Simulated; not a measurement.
Species: the terbium ion Tb3+. Configuration: [Kr] 4d10 4f8 5s2 5p5 6s1 (not the ground configuration). Calculated with a radial shooting solver on a logarithmic mesh with Libxc functionals: non-relativistic Kohn-Sham, PBE, spin-polarised, spherical densities, point nucleus; open shells are filled with parallel spins first (spin-orbit coupling, left out, can overturn this in heavy ions); relativity is left out, which matters for an element this heavy.

Normalised radial functions P(r) = r R(r), r in bohr:

```
   r/bohr * 5p up, o 4f down, + 6s down (the largest magnitude, 1.11, reaches the edge; | marks zero, & curves that meet)
0.0008979                             &
 0.001405                             &
   0.0022                             &+
 0.003443                             &+
 0.005388                             &+
 0.008502                             o*+
  0.01331                             o &
  0.02083                             o+ *
   0.0326                             &    *
  0.05102                           + o     *
   0.0805                           + |o *
    0.126                         *   |+  o
   0.1972                     *       |   +     o
   0.3087                            +|  *                o
   0.4831                       +     |           *              o
   0.7622                         *   |   +                   o
    1.193       *                     |        +     o
    1.867            *          +     |     o
    2.923            +           *    |o
    4.574                     +       &
    7.217                            +&
```

5p up: eigenvalue -57.456 eV, 3 radial nodes at r = 0.0972, 0.281, 0.704 bohr, <r> = 1.50 bohr, 90 % of the charge inside 2.17 bohr. 4f down: eigenvalue -41.249 eV, 0 radial nodes, <r> = 0.796 bohr, 90 % of the charge inside 1.35 bohr. 6s down (empty): eigenvalue -22.688 eV, 5 radial nodes at r = 0.0298, 0.113, 0.288, 0.663, 1.62 bohr, <r> = 3.11 bohr, 90 % of the charge inside 4.38 bohr.

Timing: the calculation behind this took 0.23 s (wall time) on one thread (processor not recorded).
